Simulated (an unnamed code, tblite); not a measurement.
Cost and result up the ladder for (iPr2Al-mu-Cl)2 (C₁₂H₂₈Al₂Cl₂) (44 atoms). Charge 0, multiplicity 1. Geometry: r2SCAN-D4/def2-SVP.

```tsv
atom	x (Å)	y (Å)	z (Å)
Al1	-0.9299	-0.9554	-0.7513
C2	-2.5433	-1.4311	0.2688
C3	-2.5207	-2.9069	0.6944
C4	-3.8101	-1.1055	-0.5377
C5	-0.5637	-1.5082	-2.6059
C6	-1.2980	-0.5805	-3.5903
C7	0.9137	-1.6533	-2.9888
Cl8	0.9335	-1.3133	0.6192
Al9	1.1115	0.9934	0.9670
C10	2.8164	1.6224	0.2174
C11	3.0928	1.1742	-1.2221
C12	3.9736	1.2368	1.1537
C13	0.4367	1.4235	2.7635
C14	0.4071	2.9496	2.9532
C15	-0.9158	0.7943	3.1160
Cl16	-0.6002	1.3591	-0.5807
H17	-2.5521	-0.8110	1.1860
H18	-2.4884	-3.5850	-0.1781
H19	-1.6497	-3.1462	1.3283
H20	-3.4265	-3.1771	1.2692
H21	-4.7275	-1.3496	0.0305
H22	-3.8728	-0.0374	-0.8093
H23	-3.8569	-1.6872	-1.4762
H24	-1.0369	-2.5118	-2.6795
H25	-2.3782	-0.4980	-3.3765
H26	-0.8807	0.4419	-3.5648
H27	-1.2012	-0.9405	-4.6317
H28	1.0261	-2.0176	-4.0271
H29	1.4542	-2.3553	-2.3320
H30	1.4404	-0.6847	-2.9314
H31	2.7364	2.7308	0.2205
H32	2.2958	1.4886	-1.9166
H33	4.0439	1.5914	-1.6023
H34	3.1738	0.0751	-1.2916
H35	3.8276	1.6081	2.1830
H36	4.9382	1.6432	0.7960
H37	4.0965	0.1401	1.2147
H38	1.1967	1.0120	3.4619
H39	0.1017	3.2259	3.9798
H40	-0.3171	3.4281	2.2689
H41	1.3898	3.4182	2.7707
H42	-1.7147	1.1606	2.4470
H43	-0.8985	-0.3056	3.0357
H44	-1.2237	1.0439	4.1485
```

The unnamed code on 2 threads of AMD EPYC 7R13 on a shared host and a share (18 GiB) of an NVIDIA H100 80GB HBM3; xTB runs through tblite. Times are rough, summed over both states, and most runs start from the orbitals of an earlier one. ωB97M-V/def2-TZVP serves as the yardstick here, not as an exact answer. The other state is a doublet.

The xTB rows come from tblite. Single mean-field runs in def2-TZVP are fitted with def2-universal-jkfit. HOMO above LUMO, or a gap near zero within one spin, warns that the state may not be the lowest or that an electron is smeared out.

Raw xTB energies of ions are shifted by several eV.

```json
{"level": "GFN2-xTB", "functions": "112", "wall time": "–", "vertical IE (eV)": "11.38", "difference from ωB97M-V/def2-TZVP (eV)": "2.76", "remarks": "–"}
{"level": "GFN1-xTB", "functions": "140", "wall time": "–", "vertical IE (eV)": "12.36", "difference from ωB97M-V/def2-TZVP (eV)": "3.74", "remarks": "–"}
{"level": "PBE-D4/def2-TZVP (with forces)", "functions": "688", "wall time": "10 s", "vertical IE (eV)": "7.49", "difference from ωB97M-V/def2-TZVP (eV)": "-1.12", "remarks": "gap within one spin near zero (+1 doublet)"}
{"level": "PBE0-D4/def2-TZVP", "functions": "688", "wall time": "11 s", "vertical IE (eV)": "8.07", "difference from ωB97M-V/def2-TZVP (eV)": "-0.55", "remarks": "–"}
{"level": "ωB97M-V/def2-TZVP (with forces)", "functions": "688", "wall time": "29 s", "vertical IE (eV)": "8.62", "difference from ωB97M-V/def2-TZVP (eV)": "0.00", "remarks": "–"}
```
